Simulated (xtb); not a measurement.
Computed with GFN2-xTB (xtb).

```
xtb start.xyz --ohess tight --gfn 2 --chrg 0 --uhf 0 --iterations 400

# start.xyz
17

C     -2.825624     0.379403     0.086210
C     -1.556703    -0.288394     0.600127
Si     0.009720     0.351698    -0.270190
C      1.533812    -0.539908     0.439057
C      2.833866    -0.081183    -0.208750
H     -2.781706     1.454652     0.242270
H     -3.706624    -0.003676     0.599407
H     -2.947515     0.199530    -0.979264
H     -1.481085    -0.121542     1.676310
H     -1.645723    -1.367796     0.463407
H     -0.086395     0.096072    -1.715208
H      0.138820     1.800880    -0.056025
H      1.597638    -0.372096     1.515854
H      1.433001    -1.618351     0.302953
H      2.814462    -0.269397    -1.279565
H      2.980271     0.985726    -0.058032
H      3.689785    -0.605616     0.213924
```

Output:

```
[...]
         5        2.0000           -0.5453110             -14.8387
         6        2.0000           -0.4941698             -13.4470
         7        2.0000           -0.4912628             -13.3679
         8        2.0000           -0.4808206             -13.0838
         9        2.0000           -0.4724856             -12.8570
        10        2.0000           -0.4562251             -12.4145
        11        2.0000           -0.4494046             -12.2289
        12        2.0000           -0.4372767             -11.8989
        13        2.0000           -0.4300346             -11.7018
        14        2.0000           -0.4206357             -11.4461
        15        2.0000           -0.3990861             -10.8597
        16        2.0000           -0.3836515             -10.4397 (HOMO)
        17                         -0.1669554              -4.5431 (LUMO)
        18                         -0.1575362              -4.2868
        19                         -0.1530002              -4.1633
        20                         -0.0684988              -1.8639
        21                         -0.0574627              -1.5636
        22                          0.1461846               3.9779
        23                          0.1487604               4.0480
        24                          0.1602579               4.3608
        25                          0.1684578               4.5840
        26                          0.1751724               4.7667
        27                          0.1870949               5.0911
       ...                                ...                  ...
        37                          0.7173170              19.5192
      -------------------------------------------------------------
                  HL-Gap            0.2166961 Eh            5.8966 eV
             Fermi-level           -0.2753035 Eh           -7.4914 eV

     #   Z          covCN         q      C6AA      α(0)
     1   6 C        3.766    -0.099    22.439     6.752
     2   6 C        3.698    -0.156    23.706     6.964
     3  14 Si       3.613     0.456    98.992    19.099
     4   6 C        3.698    -0.156    23.706     6.964
     5   6 C        3.766    -0.099    22.439     6.752
     6   1 H        0.925     0.021     2.714     2.576
     7   1 H        0.925     0.030     2.592     2.517
     8   1 H        0.925     0.021     2.714     2.576
     9   1 H        0.924     0.020     2.731     2.584
    10   1 H        0.924     0.020     2.731     2.584
    11   1 H        0.916    -0.085     5.072     3.523
    12   1 H        0.916    -0.085     5.072     3.523
    13   1 H        0.924     0.020     2.731     2.584
    14   1 H        0.924     0.020     2.731     2.584
    15   1 H        0.925     0.021     2.714     2.576
    16   1 H        0.925     0.021     2.714     2.576
    17   1 H        0.925     0.030     2.592     2.517

 Mol. C6AA /au·bohr⁶  :       2477.319269
 Mol. C8AA /au·bohr⁸  :      66563.988479
 Mol. α(0) /au        :         79.251550

Wiberg/Mayer (AO) data.
largest (>0.10) Wiberg bond orders for each atom

 ---------------------------------------------------------------------------
     #   Z sym  total        # sym  WBO       # sym  WBO       # sym  WBO
 ---------------------------------------------------------------------------
     1   6 C    3.997 --     2 C    1.036     6 H    0.993     8 H    0.993
                             7 H    0.986
     2   6 C    3.979 --     1 C    1.036    10 H    0.982     9 H    0.982
                             3 Si   0.886
     3  14 Si   3.570 --    11 H    0.893    12 H    0.893     4 C    0.886
                             2 C    0.886
     4   6 C    3.979 --     5 C    1.036    14 H    0.982    13 H    0.982
                             3 Si   0.886
     5   6 C    3.997 --     4 C    1.036    15 H    0.993    16 H    0.993
                            17 H    0.986
     6   1 H    1.000 --     1 C    0.993
     7   1 H    0.999 --     1 C    0.986
     8   1 H    1.000 --     1 C    0.993
     9   1 H    1.000 --     2 C    0.982
    10   1 H    1.000 --     2 C    0.982
    11   1 H    0.993 --     3 Si   0.893
    12   1 H    0.993 --     3 Si   0.893
    13   1 H    1.000 --     4 C    0.982
    14   1 H    1.000 --     4 C    0.982
    15   1 H    1.000 --     5 C    0.993
    16   1 H    1.000 --     5 C    0.993
    17   1 H    0.999 --     5 C    0.986
 ---------------------------------------------------------------------------

Topologies differ in total number of bonds
Writing topology from bond orders to xtbtopo.mol

molecular dipole:
                 x           y           z       tot (Debye)
 q only:        0.003       0.115      -0.118
   full:       -0.003      -0.103       0.106       0.377
molecular quadrupole (traceless):
                xx          xy          yy          xz          yz          zz
 q only:       -1.803       0.224       0.927       0.145       0.031       0.875
  q+dip:       -2.591       0.355       1.281       0.259       0.670       1.310
   full:       -0.528       0.078       0.243       0.061       0.242       0.286

           -------------------------------------------------
          |                Geometry Summary                 |
           -------------------------------------------------

      molecular mass/u    :       88.2237313
   center of mass at/Å    :        0.0011567       0.0418340       0.0493578
  moments of inertia/u·Å² :        0.3888388E+02   0.3323626E+03   0.3531008E+03
rotational constants/cm⁻¹ :        0.4335378E+00   0.5072060E-01   0.4774169E-01

 * 16 selected distances

     #   Z          #   Z                                           value/Å
     1   6 C        2   6 C                                       1.5232283
     2   6 C        3  14 Si                                      1.9028534 (max)
     3  14 Si       4   6 C                                       1.9028530
     4   6 C        5   6 C                                       1.5232279
     1   6 C        6   1 H                                       1.0874025 (min)
     1   6 C        7   1 H                                       1.0891657
     1   6 C        8   1 H                                       1.0874037
     2   6 C        9   1 H                                       1.0916628
     2   6 C       10   1 H                                       1.0916620
     3  14 Si      11   1 H                                       1.4705986
     3  14 Si      12   1 H                                       1.4705993
     4   6 C       13   1 H                                       1.0916623
     4   6 C       14   1 H                                       1.0916623
     5   6 C       15   1 H                                       1.0874033
     5   6 C       16   1 H                                       1.0874030
Molecule has the following symmetry elements: (C2) 2*(sigma)
It seems to be the C2v point group
     5   6 C       17   1 H                                       1.0891652

 * 4 distinct bonds (by element types)

   Z      Z             #   av. dist./Å        max./Å        min./Å
   1 H    6 C          10     1.0894593     1.0916628     1.0874025
   6 C    6 C           2     1.5232281     1.5232283     1.5232279
   1 H   14 Si          2     1.4705989     1.4705993     1.4705986
   6 C   14 Si          2     1.9028532     1.9028534     1.9028530

           -------------------------------------------------
          |               Frequency Printout                |
           -------------------------------------------------
 projected vibrational frequencies (cm⁻¹)
eigval :       -0.00    -0.00    -0.00    -0.00     0.00     0.00
eigval :       53.70    63.83   110.35   221.34   227.25   268.30
eigval :      294.25   447.48   567.72   690.46   702.32   722.19
eigval :      745.58   750.10   788.51   975.24   984.00  1018.34
eigval :     1024.02  1076.32  1085.17  1239.46  1247.34  1291.57
eigval :     1293.37  1419.83  1420.67  1482.74  1485.82  1513.47
eigval :     1513.89  1514.22  1514.27  2195.30  2206.68  2961.81
eigval :     2965.67  2976.38  2980.65  3009.27  3009.89  3030.52
eigval :     3030.85  3037.49  3038.85
 reduced masses (amu)
   1: 10.95   2:  8.88   3: 11.10   4: 14.30   5: 13.16   6: 15.41   7: 13.55   8:  5.83
   9: 14.30  10:  1.72  11:  1.99  12:  9.80  13: 11.55  14:  4.33  15:  1.03  16: 13.23
  17:  3.74  18:  2.95  19: 15.99  20:  4.41  21:  2.80  22:  2.06  23:  2.74  24:  2.78
  25:  3.33  26:  9.86  27:  9.72  28:  3.41  29:  3.30  30:  4.95  31:  4.72  32:  2.94
  33:  2.96  34:  1.86  35:  1.89  36:  1.58  37:  1.57  38:  1.53  39:  1.52  40:  2.12
  41:  1.58  42:  1.98  43:  1.97  44:  1.51  45:  1.51  46:  1.83  47:  1.83  48:  1.95
  49:  1.95  50:  1.36  51:  1.36
 IR intensities (km·mol⁻¹)
   1:  0.07   2:  0.05   3:  0.03   4:  0.01   5:  0.00   6:  0.01   7:  0.00   8:  0.00
   9:  0.38  10:  0.55  11:  0.00  12:  3.19  13:  0.04  14: 42.44  15:  0.00  16: 36.50
  17: 96.60  18:  0.00  19:247.14  20:109.21  21:236.68  22:  0.00  23: 26.14  24: 18.51
  25:  3.40  26: 30.24  27:  0.22  28:  0.00  29:  6.39  30:  7.95  31:  0.45  32:  0.02
  33:  0.17  34:  1.51  35:  0.25  36:  0.54  37:  1.18  38:  0.04  39:  6.16  40:463.09
  41:164.67  42:  0.00  43: 94.14  44: 17.66  45: 45.55  46: 71.27  47: 43.28  48:  4.46
  49:111.28  50: 16.60  51: 49.12
 Raman intensities (Ä⁴*amu⁻¹)
   1:  0.00   2:  0.00   3:  0.00   4:  0.00   5:  0.00   6:  0.00   7:  0.00   8:  0.00
   9:  0.00  10:  0.00  11:  0.00  12:  0.00  13:  0.00  14:  0.00  15:  0.00  16:  0.00
  17:  0.00  18:  0.00  19:  0.00  20:  0.00  21:  0.00  22:  0.00  23:  0.00  24:  0.00
  25:  0.00  26:  0.00  27:  0.00  28:  0.00  29:  0.00  30:  0.00  31:  0.00  32:  0.00
  33:  0.00  34:  0.00  35:  0.00  36:  0.00  37:  0.00  38:  0.00  39:  0.00  40:  0.00
  41:  0.00  42:  0.00  43:  0.00  44:  0.00  45:  0.00  46:  0.00  47:  0.00  48:  0.00
  49:  0.00  50:  0.00  51:  0.00
 output can be read by thermo (or use thermo option).
 writing <g98.out> molden fake output.
 recommended (thermochemical) frequency scaling factor: 1.0
           -------------------------------------------------
          |             Thermodynamic Functions             |
           -------------------------------------------------

c2v symmetry found (for desy threshold:  0.10E+00) used in thermo

          ...................................................
          :                      SETUP                      :
          :.................................................:
          :  # frequencies                          45      :
          :  # imaginary freq.                       0      :
          :  linear?                             false      :
          :  only rotor calc.                    false      :
          :  symmetry                              c2v      :
          :  rotational number                       2      :
          :  scaling factor                  1.0000000      :
          :  rotor cutoff                   50.0000000 cm⁻¹ :
          :  imag. cutoff                  -20.0000000 cm⁻¹ :
          :.................................................:

    mode    ω/cm⁻¹     T·S(HO)/kcal·mol⁻¹    T·S(FR)/kcal·mol⁻¹   T·S(vib)
   ------------------------------------------------------------------------
       1     53.70    -1.39428 ( 57.08%)    -1.03504 ( 42.92%)    -1.24010
       2     63.83    -1.29255 ( 72.64%)    -0.98390 ( 27.36%)    -1.20811
       3    110.35    -0.97279 ( 95.96%)    -0.82185 (  4.04%)    -0.96668
       4    221.34    -0.58082 ( 99.74%)    -0.61574 (  0.26%)    -0.58091
       5    227.25    -0.56665 ( 99.77%)    -0.60794 (  0.23%)    -0.56674
       6    268.30    -0.47917 ( 99.88%)    -0.55876 (  0.12%)    -0.47926
       7    294.25    -0.43213 ( 99.92%)    -0.53141 (  0.08%)    -0.43221
   ------------------------------------------------------------------------

   temp. (K)  partition function   enthalpy   heat capacity  entropy
                                   cal/mol     cal/K/mol   cal/K/mol   J/K/mol
 298.15  VIB   255.                 3532.130     22.675     22.039
         ROT  0.816E+05              888.752      2.981     25.456
         INT  0.208E+08             4420.882     25.656     47.495
         TR   0.802E+27             1481.254      4.968     39.327
         TOT                        5902.1359    30.6245    86.8215   363.2610

       T/K    H(0)-H(T)+PV         H(T)/Eh          T*S/Eh         G(T)/Eh
   ------------------------------------------------------------------------
    298.15    0.940565E-02    0.155656E+00    0.412517E-01    0.114404E+00
   ------------------------------------------------------------------------

         :::::::::::::::::::::::::::::::::::::::::::::::::::::
         ::                  THERMODYNAMIC                  ::
         :::::::::::::::::::::::::::::::::::::::::::::::::::::
         :: total free energy         -16.284435705085 Eh   ::
         ::.................................................::
         :: total energy              -16.398840027352 Eh   ::
         :: zero point energy           0.146250348057 Eh   ::
         :: G(RRHO) w/o ZPVE           -0.031846025790 Eh   ::
         :: G(RRHO) contrib.            0.114404322267 Eh   ::
         :::::::::::::::::::::::::::::::::::::::::::::::::::::

optimized geometry written to: xtbopt.xyz

           -------------------------------------------------
          | TOTAL ENERGY              -16.398840027352 Eh   |
          | TOTAL ENTHALPY            -16.243184026984 Eh   |
          | TOTAL FREE ENERGY         -16.284435705085 Eh   |
          | GRADIENT NORM               0.000054711748 Eh/α |
          | HOMO-LUMO GAP               5.896601856316 eV   |
           -------------------------------------------------

------------------------------------------------------------------------
```

Cost: about 1.8 core-seconds (a rough figure).
